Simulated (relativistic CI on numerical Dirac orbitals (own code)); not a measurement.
**Level scheme of Fl⁷¹⁺**

Method of calculation: Dirac-Coulomb-Breit CI, separate exchange-only KLI orbitals for each configuration, model QED (radiative potential, 1s self-energy scaled to tabulated hydrogen-like ionisation energies up to Z = 110 and extrapolated), unscaled Slater integrals (own radial code, finite nucleus).

Configuration list (outside the closed core [Ar] 3d10): 4s2 4p6 4d7, 4s2 4p6 4d6 4f, 4s2 4p5 4d8, 4s2 4p5 4d7 4f, 4s 4p6 4d8, 4s 4p6 4d7 4f, 4s2 4p6 4d6 5s, 4s2 4p6 4d5 4f 5s, 4s2 4p6 4d6 5p, 4s2 4p5 4d7 5s, 4s2 4p6 4d6 5f, 4s2 4p6 4d5 5s 5p, 4s2 4p6 4d6 6s, 4p6 4d8 4f, 4s 4p6 4d7 5s, 4p6 4d9, 4p5 4d10, 4p5 4d9 4f, 4s2 4p6 4d5 5s2, 4s2 4p6 4d4 4f 5s2, 4s2 4p5 4d5 4f 5s2, 4s 4p6 4d5 4f 5s2, 4p6 4d8 5s, 4p5 4d9 5s, 4p5 4d8 4f 5s, 4p6 4d7 5s2, 4p6 4d6 4f 5s2, 4p5 4d8 5s2, 4p5 4d7 4f 5s2. Double excitations out of closed p, d and f shells are left out; levels of such configurations are missing from the list, as are those of other unlisted configurations, and high levels can miss mixing partners.

The lowest level is 4s2 4p6 4d7 4F_9/2, with 51 % of that term; Hund's rules for 4s2 4p6 4d7 give 4F with J = 9/2, in agreement.

| No. | Configuration | Term | J | E (eV) | % | Next component (%) |
| --- | --- | --- | --- | --- | --- | --- |
| 1 | 4s2 4p6 4d7 | 4F | 9/2 | 0.000 | 51 | 41 2G |
| 2 | 4s2 4p6 4d7 | 2P | 3/2 | 9.946 | 49 | 30 2D |
| 3 | 4s2 4p6 4d7 | 2D | 5/2 | 16.834 | 53 | 21 4P |
| 4 | 4s2 4p6 4d7 | 4F | 7/2 | 165.793 | 80 | 18 2G |
| 5 | 4s2 4p6 4d7 | 4F | 9/2 | 170.341 | 41 | 38 2H |
| 6 | 4s2 4p6 4d7 | 4P | 3/2 | 173.615 | 38 | 33 2D |
| 7 | 4s2 4p6 4d7 | 4P | 5/2 | 175.227 | 55 | 23 2D |
| 8 | 4s2 4p6 4d7 | 2P | 1/2 | 176.042 | 52 | 48 4P |
| 9 | 4s2 4p6 4d7 | 2H | 11/2 | 176.662 | 100 |  |
| 10 | 4s2 4p6 4d7 | 2F | 7/2 | 182.844 | 64 | 33 2G |
| 11 | 4s2 4p6 4d7 | 2F | 5/2 | 184.942 | 54 | 36 2D |
| 12 | 4s2 4p6 4d7 | 2D | 3/2 | 200.381 | 88 | 7 2P |
| 13 | 4s2 4p6 4d7 | 4F | 5/2 | 336.865 | 71 | 25 2D |
| 14 | 4s2 4p6 4d7 | 4P | 3/2 | 340.207 | 37 | 36 4F |
| 15 | 4s2 4p6 4d7 | 2H | 9/2 | 343.596 | 54 | 38 2G |
| 16 | 4s2 4p6 4d7 | 4P | 1/2 | 344.659 | 52 | 48 2P |
| 17 | 4s2 4p6 4d7 | 2G | 7/2 | 345.241 | 48 | 34 2F |
| 18 | 4s2 4p6 4d7 | 2D | 5/2 | 364.411 | 62 | 23 2F |
| 19 | 4d6(3F) 4f | 4G° | 9/2 | 383.506 | 22 | 20 2H° |
| 20 | 4d6(3F) 4f | 4H° | 11/2 | 388.975 | 21 | 20 2H° |
| 21 | 4d6(3F) 4f | 4F° | 7/2 | 388.985 | 21 | 17 2G° |
| 22 | 4d6(3F) 4f | 4D° | 5/2 | 391.735 | 19 | 18 4F° |
| 23 | 4d6(3P) 4f | 4D° | 3/2 | 392.524 | 25 | 21 2D° |
| 24 | 4d6(3P) 4f | 4D° | 1/2 | 392.894 | 55 | 30 2P° |
| 25 | 4d6(3F) 4f | 2I° | 13/2 | 395.494 | 25 | 19 2K° |
| 26 | 4d6(1D) 4f | 2F° | 5/2 | 395.842 | 25 | 22 4F° |
| 27 | 4d6(3F) 4f | 4P° | 3/2 | 398.333 | 18 | 16 4D° |
| 28 | 4d6(1D) 4f | 2H° | 9/2 | 399.451 | 24 | 23 2G° |
| 29 | 4d6(1D) 4f | 2G° | 7/2 | 403.002 | 22 | 17 2F° |
| 30 | 4d6(1S) 4f | 2F° | 5/2 | 417.372 | 34 | 26 4G° |
| 31 | 4d6(3F) 4f | 4H° | 13/2 | 442.601 | 40 | 25 2I° |
| 32 | 4d6(3F) 4f | 2F° | 7/2 | 444.726 | 30 | 20 4F° |
| 33 | 4d6(3F) 4f | 4I° | 15/2 | 446.338 | 44 | 23 6H° |
| 34 | 4d6(3F) 4f | 4F° | 9/2 | 451.089 | 27 | 25 2G° |
| 35 | 4d6(3P) 4f | 4G° | 11/2 | 451.918 | 38 | 25 2H° |
| 36 | 4d6(3P) 4f | 2D° | 3/2 | 453.289 | 31 | 22 2P° |
| 37 | 4d6(1G) 4f | 2P° | 1/2 | 455.232 | 32 | 24 4P° |
| 38 | 4d6(3P) 4f | 4F° | 9/2 | 455.574 | 30 | 29 2G° |
| 39 | 4d6(3F) 4f | 2D° | 5/2 | 464.896 | 21 | 21 2F° |
| 40 | 4d6(3F) 4f | 4G° | 11/2 | 467.379 | 26 | 22 2H° |
| 41 | 4d6(1G) 4f | 2D° | 3/2 | 473.853 | 26 | 20 4D° |
| 42 | 4s2 4p6 4d6 4f | 2F° | 5/2 | 475.310 | 22 | 22 2D° |
| 43 | 4d6(1S) 4f | 2F° | 7/2 | 475.377 | 31 | 21 4D° |
| 44 | 4d6(1S) 4f | 2F° | 7/2 | 477.728 | 23 | 19 4F° |
| 45 | 4p5 4d8(3F) | 4G° | 11/2 | 510.313 | 80 | 14 2H° |

Energies count from the lowest computed level; ° marks odd parity. Percentages are summed over parent terms; the parents shown are those of the largest component, closed shells are left out there.

The mean weight of the leading LS term, summed over parents, in these 45 levels is 41 %, and that of the leading jj configuration (from the same eigenvectors) 97 %, so jj coupling describes them better and the LS labels are nominal.

At this charge energies of transitions that change n are usually good to better than 1 %, and those within a shell (Δn = 0) to a few per cent.

LS names give the leading component of a level, which can be under half, so a name can repeat, a term be missing and a line seem to break the LS rules.

Run time: the calculation behind this took 15 s of wall time on one thread of Arm Neoverse V2. The host was shared with other jobs.
